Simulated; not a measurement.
CH7AsBNO. Total charge 0; spin multiplicity 1. The bonds changed during the relaxation, so this is another structure than the one it started from. Geometry: relaxed with PBE0-D4/def2-TZVP. It is one conformer, not always the lowest.

```xyz
12

B    -0.216   -1.257   -0.155
C     0.446   -0.097   -1.116
As   -0.808    1.142   -0.325
N    -0.589   -0.221    1.071
O     0.206    2.438    0.369
H    -1.294   -1.623   -0.581
H     0.481   -2.171    0.214
H     1.476    0.170   -0.857
H     0.357   -0.195   -2.197
H    -1.395   -0.433    1.647
H     0.194    0.001    1.677
H     1.141    2.247    0.251
```

**Question.** What is the dipole moment at B3LYP/def2-TZVPP? (An estimate is asked.)

**Answer.** The program gave: 2.24 D, with components (0.54, 1.46, 1.60) D in this frame, pointing from negative to positive charge.

**Question.** And with PBE, r2SCAN, ωB97M-V? (An estimate is asked.)

**Answer.** Computed: PBE 2.33 D, r2SCAN 2.34 D, ωB97M-V 2.29 D.

**Question.** Give the Mulliken charges with B3LYP, ωB97M-V, PBE in def2-TZVPP. (Best estimate.)

**Answer.** The program gave:
```
atom  B3LYP  ωB97M-V    PBE
  B1  -0.21    -0.39  -0.28
  C2  -0.37    -0.40  -0.32
 As3   0.55     0.56   0.47
  N4  -0.20    -0.17  -0.17
  O5  -0.44    -0.42  -0.39
  H6   0.00     0.08   0.01
  H7   0.00     0.05  -0.01
  H8   0.09     0.12   0.09
  H9   0.10     0.12   0.10
 H10   0.16     0.14   0.17
 H11   0.14     0.13   0.15
 H12   0.18     0.18   0.18
```

B3LYP here is the variant with VWN-RPA as its local correlation; programs differ in this.

Wall-clock times of runs on this molecule (12 atoms): PBE0-D4/def2-TZVPP single point, 3.1 s; wB97M-V/def2-TZVPP single point, 9 s; B97M-V/def2-TZVPP single point, 10 s; PBE0-D4/def2-TZVP relaxation, 28 s; PBE0-D4/def2-TZVP vibrational analysis, 2.8 min. They ran on 4 threads of Intel Xeon Platinum 8488C. The hosts were shared, so the times are rough. The program was a development build.
